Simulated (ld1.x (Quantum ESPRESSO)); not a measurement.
# Logarithmic derivatives: Co, TM

- Element: cobalt
- Generator: ld1.x (Quantum ESPRESSO) 7.5
- Type: norm-conserving Troullier–Martins (Kleinman–Bylander form)
- Functional: PBE
- Relativity: scalar-relativistic
- Frozen core: [Ne]
- Valence charge: 17
- Reference configuration: 3s2 3p6 3d7 4s1 4p1
- Partial waves: 3s (bound): rc 1.05 bohr; 3d (bound): rc 1.55 bohr; 4f channel at 0.15 Ry: rc 1.70 bohr; 3p (bound): rc 1.30 bohr
- Local potential: the p channel
- Core correction: Bessel-smoothed model core inside 1.05 bohr

Occupied shells without a wave of their own: 4p, 4s. They enter only through the test configuration that unscreens the potential, and ld1.x also counts them in the model core charge.

The phase is arctan(r·u′/u) with u = r·R(r), unwrapped; energies in Ry, scanned from -10 to 5 Ry. A pole is an energy at which the radial function vanishes at the test radius. The pseudo phase is shifted by a multiple of π to meet the all-electron one at the reference energy, and phase errors are pseudo minus all-electron; the curves can meet again beyond the range given. Levels narrower than the energy grid can be missing from the lists of poles.

```tsv
channel	radius (bohr)	reference energy (Ry)	poles, all-electron	poles, pseudo	unbroken range about the reference energy with phases within 0.05 rad	phase error 1 Ry above the reference energy (rad)
s	1.84	-7.66	-7.56	-7.56	below -0.6	-0.000
p	1.84	-4.96	-4.78	-4.78	the whole range	-0.000
d	1.84	-0.74	-0.23	-0.23	below 2.5	+0.004
f	1.84	0.15	none	none	the whole range	+0.000
```

ld1.x takes every shell without a wave as core, so the model core holds the 4p, 4s electrons as well and exchange and correlation see them twice. This cancels in the reference configuration, but the file is broken for other ones, and its errors say nothing about a proper core correction.

Phases in the s channel:

| E (Ry) | all-electron | pseudo |
| --- | --- | --- |
| -10.00 | 1.370 | 1.370 |
| -9.52 | 1.360 | 1.360 |
| -9.04 | 1.346 | 1.345 |
| -8.56 | 1.320 | 1.320 |
| -8.08 | 1.238 | 1.238 |
| -7.60 | -1.522 | -1.522 |
| -7.12 | -1.727 | -1.727 |
| -6.64 | -1.764 | -1.765 |
| -6.16 | -1.786 | -1.786 |
| -5.68 | -1.804 | -1.805 |
| -5.20 | -1.822 | -1.822 |
| -4.72 | -1.840 | -1.841 |
| -4.24 | -1.861 | -1.863 |
| -3.76 | -1.886 | -1.887 |
| -3.28 | -1.915 | -1.918 |
| -2.80 | -1.952 | -1.956 |
| -2.32 | -1.999 | -2.005 |
| -1.84 | -2.063 | -2.073 |
| -1.36 | -2.153 | -2.171 |
| -0.88 | -2.291 | -2.323 |
| -0.40 | -2.512 | -2.576 |
| 0.08 | -2.875 | -2.995 |
| 0.56 | -3.376 | -3.529 |
| 1.04 | -3.830 | -3.954 |
| 1.52 | -4.125 | -4.212 |
| 2.00 | -4.303 | -4.368 |
| 2.48 | -4.418 | -4.468 |
| 2.96 | -4.496 | -4.539 |
| 3.44 | -4.553 | -4.591 |
| 3.92 | -4.597 | -4.632 |
| 4.40 | -4.631 | -4.666 |
| 4.88 | -4.660 | -4.695 |

Timing: the run behind this took 1.5 s (wall time) on one thread (processor not recorded).
